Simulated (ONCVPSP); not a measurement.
Ra (Z = 88), ONCV: configuration errors across variants

```json
{
  "Element": "Ra (Z = 88)",
  "Generator": "ONCVPSP 4.0.1",
  "Type": "optimised norm-conserving Vanderbilt (ONCV)",
  "Functional": "PBE",
  "Relativity": "fully relativistic",
  "Frozen core": "[Xe] 4f14 5d10",
  "Valence charge": "10",
  "Reference configuration": "6s2 6p6 7s0.5 (charge +1.5)",
  "Partial waves": "6s+7s: rc 2.70 bohr, ncon 3, nbas 6, qcut 5.6 1/bohr, 2 projectors; 6p: rc 3.40 bohr, ncon 4, nbas 9, qcut 3.4 1/bohr, 2 projectors, debl 0.4 Ha; d scattering state at 0.35 Ha: rc 2.70 bohr, ncon 4, nbas 9, qcut 3.9 1/bohr, 3 projectors, debl 2 Ha",
  "Local potential": "polynomial inside 1.75 bohr (lpopt 3, dvloc0 6 Ha)",
  "Core correction": "Teter function, fcfact 2, rcfact 1.7"
}
```

Open shells are filled in proportion to 2j + 1.

In the p channel the program set the typed energies aside and used -0.874, 0.050 Ha (j = l + 1/2; the other j can differ). In the d channel the program set the typed energies aside and used 0.050, 2.050, 4.050 Ha (j = l + 1/2; the other j can differ).

All-electron excitation energies from the reference (eV): (1) 6s2 6p6 7s2 -9.889; (2) 6s2 6p6 7s1 -4.446; (3) 6s2 6p6 7s0 5.684; (4) 6s2 6p6 7s1 7p1 -7.586.

2 further variants failed, have other tests or too few solved ones, and are left out.

Errors AE − PS in meV (a dash: test not solved or not reliable):

```tsv
change	(1)	(2)	(3)	(4)	bound ghosts	GHOST(+) flags above zero
base	-16	-3.2	-4.8	-3.3	none	p1/2
d: qcut 4.1	-16	-3.2	-4.8	-3.3	none	p1/2
core correction none	+2.4	+0.5	+1.0	+1.4	none	p1/2
local potential polynomial inside 1.90 bohr (lpopt 1, dvloc0 2 Ha)	-16	-3.2	-4.8	-3.9	none	s
d: nbas 7	-16	-3.2	-4.8	-3.3	none	p1/2
```

Problem. Give the same row for: p: rc 2.6.

Solution. -17, -3.5, -5.3, -3.6; bound ghosts: none; GHOST(+) flags above zero: p1/2.

Run times: 6 timed runs behind this needed 17 to 20 s of wall time each (median 19 s), on one thread (processor not recorded).
